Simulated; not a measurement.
Pd, 46 electrons, occupied as [Kr] 4d9.75 5p0.25 (fractional occupations, a model configuration). Method: scalar-relativistic Kohn-Sham, PBE, spin-unpolarised, spherical densities, finite nucleus; Fermi nuclear charge, rms radius 4.5318 fm; computed with a radial shooting solver on a logarithmic mesh with Libxc functionals.

Normalised radial functions P(r) = r R(r), r in bohr:

r	4s	5p
0.006169	0.1878	0.0023
0.00989	0.2394	0.0052
0.01586	0.2611	0.0112
0.02542	0.1975	0.0223
0.04075	-0.0096	0.0385
0.06586	-0.3190	0.0510
0.1056	-0.4091	0.0351
0.1693	0.0782	-0.0267
0.2714	0.6551	-0.0778
0.4351	0.0954	-0.0078
0.6975	-1.0524	0.1184
1.118	-0.9742	0.0664
1.807	-0.2645	-0.1593
2.897	-0.0207	-0.3484
4.645	-0.0003	-0.3998
7.447	0.0000	-0.3063
11.94	0.0000	-0.1435
19.14	0.0000	-0.0301

4s: eigenvalue -86.685 eV, 3 radial nodes at r = 0.0401, 0.161, 0.451 bohr, <r> = 0.947 bohr, 90 % of the charge inside 1.38 bohr. 5p: eigenvalue -0.802 eV, 3 radial nodes at r = 0.142, 0.447, 1.31 bohr, <r> = 6.15 bohr, 90 % of the charge inside 10.2 bohr.

Time and hardware: the run behind this took 0.18 s on one thread (processor not recorded).
